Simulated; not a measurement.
One start relaxed at several levels (unnamed code in def2-TZVP with def2 ECPs; r2SCAN unrestricted, B3LYP (VWN5) unrestricted, PBE0 unrestricted): ReCl3, multiplicity 1.

```xyz
4

Re    -0.0286    -0.0115    -0.0191
Cl     2.5353    -0.0140     0.0297
Cl    -1.2890     2.2541     0.0029
Cl    -1.2177    -2.2287    -0.0135
```
Charge 0, spin multiplicity 1.

Bonds are judged by distance (1.2 times the sum of covalent radii, 1.32 for bridging hydrogen, 1.5 where pieces are held stiffly; atoms across a flat four-ring of two O, N, S or halogen bridges, and doubly bridged s-block atoms, are not joined).

The multiplicity alone is fixed; the levels may sit in different spatial states.

```tsv
level	first stationary point	lowering from it (kcal/mol)	final structure	point group	Cl–Re bonds (Å)	lowest mode (cm⁻¹)	rough cost (core-s, shared machine)
r2SCAN	minimum	0.0	same bonds, trigonal planar	Cs	2.194 to 2.200	51	2000
B3LYP (VWN5)	minimum	0.0	same bonds, trigonal planar	C2v	2.209 to 2.211	57	1000
PBE0	minimum	0.0	same bonds, trigonal planar	C2v	2.188 to 2.191	52	1000
```

Spin–orbit coupling is left out, which matters for heavy atoms.
r2SCAN: At this level the state lies 16.0 kcal/mol above the end found at multiplicity 5.
r2SCAN: With <S²> = 1.33, this M_S = 0 solution mixes singlet and higher spin states and is not a pure singlet.
B3LYP (VWN5): At this level the state lies 11.9 kcal/mol above the end found at multiplicity 5.
B3LYP (VWN5): With <S²> = 1.23, this M_S = 0 solution mixes singlet and higher spin states and is not a pure singlet.
PBE0: At this level the state lies 16.8 kcal/mol above the end found at multiplicity 5.
PBE0: With <S²> = 1.26, this M_S = 0 solution mixes singlet and higher spin states and is not a pure singlet.
